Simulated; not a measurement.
Reactions of C2H4ClGeN, SMILES `[CH3][GeH]([Cl])[C]#N`.

Isolated molecules relaxed with PBE0-D4/def2-TZVP; ΔE leaves out vibrations. CCSD(T)/CBS is the MP2 limit (def2-TZVPP, def2-QZVPP) plus CCSD(T) − MP2 in def2-TZVPP, frozen cores. This one scheme is used for every species, atoms too. For atomizations the MP2-based limit and the directly extrapolated one differ by several kJ/mol either way, and by 10 to 25 for some Ge, Se and Sn compounds, so smaller differences from it don't rank the levels. Functionals use def2-TZVPP. No spin–orbit coupling; open shells (•) take unrestricted orbitals. Spin–orbit coupling would lower the free atoms: a little for C, Cl; clearly for Ge. Elements past krypton have def2 core potentials. Bonds to Ge, I are less sure, by a few kJ/mol each and by 10 to 20 or more in all where they break to atoms, as the def2 sets lack core-valence functions. Scalar relativity is left out up to krypton. Each species was taken in one conformer, which may not be the lowest.

```json
{"reaction": "`[CH3][GeH]([Cl])[C]#N` → `C#N` + `[CH3][Ge][Cl]`", "HF/CBS(def2) (kJ/mol)": "121", "B2PLYP (kJ/mol)": "120", "CCSD/CBS(def2) (kJ/mol)": "124"}
{"reaction": "`[CH3][GeH]([Cl])[C]#N` + `c1ccsc1` → `N#Cc1cccs1` + `[CH3][GeH2][Cl]`", "HF/CBS(def2) (kJ/mol)": "34", "B2PLYP (kJ/mol)": "24", "CCSD/CBS(def2) (kJ/mol)": "34"}
{"reaction": "`[CH3][GeH]([Cl])[C]#N` → 2 C• + Cl• + Ge• + 4 H• + N•", "HF/CBS(def2) (kJ/mol)": "2406", "B2PLYP (kJ/mol)": "3376", "CCSD/CBS(def2) (kJ/mol)": "3341"}
{"reaction": "`[CH3][GeH]([Cl])[C]#N` + CH₄ → `[CH3][GeH]([CH3])[C]#N` + HCl", "HF/CBS(def2) (kJ/mol)": "96", "B2PLYP (kJ/mol)": "86", "CCSD/CBS(def2) (kJ/mol)": "80"}
{"reaction": "`[CH3][GeH]([Cl])[C]#N` + H₂S → `[CH3][GeH]([SH])[Cl]` + `C#N`", "HF/CBS(def2) (kJ/mol)": "-24", "B2PLYP (kJ/mol)": "-29", "CCSD/CBS(def2) (kJ/mol)": "-30"}
{"reaction": "`[CH3][GeH]([Cl])[C]#N` + H–F → `N#[C][GeH]([F])[Cl]` + CH₄", "HF/CBS(def2) (kJ/mol)": "-76", "B2PLYP (kJ/mol)": "-63", "CCSD/CBS(def2) (kJ/mol)": "-49"}
{"reaction": "`[CH3][GeH]([Cl])[C]#N` + HI → `[CH3][GeH]([Cl])[I]` + `C#N`", "HF/CBS(def2) (kJ/mol)": "-65", "B2PLYP (kJ/mol)": "-64", "CCSD/CBS(def2) (kJ/mol)": "-69"}
```

**Question.** Give the CCSD(T)/CBS values in the same order. (Best estimate.)

**Answer.** The program gave: 126, 31, 3409, 79, -31, -48, -69 kJ/mol.

Largest T1 diagnostic: 0.014, for `C#N`.

Wall times of runs on species here (2 to 12 atoms): PBE0-D4/def2-TZVPP single point (15 runs), 0.15 to 4.9 s each on 2 to 4 threads; PBE0-D4/def2-TZVP relaxation (15 runs), 0.6 to 37 s each on 2 to 4 threads, plus one NVIDIA H100 GPU for one of the runs; MP2/def2-QZVPP single point (9 runs), 3.7 to 33 s each on 2 to 4 threads, plus one NVIDIA H100 GPU for one of the runs; PBE0-D4/def2-TZVP vibrational analysis (15 runs), 1.2 s to 3.5 min each on 2 to 4 threads, plus one NVIDIA H100 GPU for one of the runs. They ran on various AMD EPYC, Arm Neoverse and Intel Xeon processors (where recorded). Some hosts and some GPUs were shared with other jobs. The program was a development build.
